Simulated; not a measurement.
Relaxation path of H6S2Si2 (intended: SMILES [SiH3]S[SiH2]S) (torsions set: Si1-S2-Si3-S4 = 0 deg, H5-Si1-S2-Si3 = 120 deg, S2-Si3-S4-H10 = -60 deg). Method: PBE/def2-TZVP, restricted.

SMILES: S([SiH3])[SiH2]S
```xyz
10

Si    -0.7667     1.2481     0.6068
S     -1.6812    -0.4938    -0.2581
Si     0.1925    -1.5155    -0.5264
S      1.8132    -0.2939     0.1772
H     -1.0671     2.4314    -0.2117
H     -1.2585     1.4474     1.9785
H      0.6908     1.0584     0.6440
H      0.3991    -1.8625    -1.9408
H      0.1650    -2.7561     0.2621
H      1.5128     0.7365    -0.7316
```
Charge 0, spin multiplicity 1.

Energy above the end point at the optimiser's evaluations (trial steps that it rejected included):

(evaluation, kcal/mol): (1, 34.69); (3, 8.53); (6, 3.59); (8, 2.85); (11, 1.42); (13, 0.67); (16, 0.29); (18, 0.15); (21, 0.03); (23, 0.91); (26, 0.00); (28, 0.00)

Distances along the way (Å):

```csv
evaluation,S4–H10,Si1–H6,Si1–H5
1,1.41,1.47,1.47
6,1.36,1.49,1.50
11,1.36,1.53,1.51
17,1.36,1.49,1.49
22,1.36,1.50,1.50
28,1.36,1.49,1.49
```

Outcome: the intended bonds are there; minimum (C1).
